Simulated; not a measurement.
Consider the formal exchange of groups at the Si–C bond: `C=CC[SiH3]` + `C=CO[SiH2][SiH3]` → `[SiH3]O[SiH2][SiH3]` + `C=CCC=C`.

Gas-phase electronic energies from the program, PBE0-D4/def2-TZVP geometries. CCSD(T)/CBS is the MP2 limit (def2-TZVPP, def2-QZVPP) plus CCSD(T) − MP2 in def2-TZVPP, frozen cores. DFT in def2-TZVPP. One conformer a species, not always the lowest.

```csv
level,ΔE (kJ/mol)
LDA (SPW92),-113.5
r2SCAN-D4,-129.4
r2SCANh-D4,-131.9
r2SCAN0-D4,-135.5
r2SCANh,-131.8
CCSD(T)/def2-SVP,-129.0
SCS-MP2/def2-TZVPP,-148.3
CCSD/CBS(def2),-148.0
```

(1) What does CCSD(T)/CBS give? (Best estimate.)

(2) What do rigid-rotor, harmonic-oscillator terms from PBE0-D4/def2-TZVP frequencies (298.15 K, 1 bar) make of the CCSD(T)/CBS value? (Estimate.)

Largest T1 diagnostic among the species: 0.013.

## Answers

(1) The program gave: -144.4 kJ/mol. The listed levels differ from it by 30.9, 15.0, 12.5, 8.9, 12.6, 15.4, -3.9, -3.6 kJ/mol.

(2) Computed: ΔZPE = +4.2 kJ/mol, ΔH = -140.3 kJ/mol, ΔS = 3 J/(mol·K), ΔG = -141.0 kJ/mol. Modes under 50 cm⁻¹ make the entropy rough.

From BLYP to BHLYP (50 % exact exchange), in def2-TZVPP and without D4, ΔE moves by −19.7 kJ/mol. At CCSD(T), def2-SVP lies +15.4 kJ/mol from the extrapolated value and def2-TZVPP +3.0 kJ/mol.

CCSD(T)/CBS has its own doubt, a few kJ/mol and more with outer-core shells, so smaller differences from it don't rank the levels.

Wall times of runs on species here (12 to 13 atoms): PBE0-D4/def2-TZVPP single point (4 runs), 2.4 to 3.9 s each; r2SCAN0-D4/def2-TZVPP single point (4 runs), 3.6 to 6.5 s each; MP2/def2-QZVPP single point (4 runs), 19 to 32 s each; PBE0-D4/def2-TZVP vibrational analysis (4 runs), 2.3 to 3.8 min each. They ran on 4 threads of various AMD EPYC and Arm Neoverse processors (where recorded). Some hosts were shared, and the program was a development build.
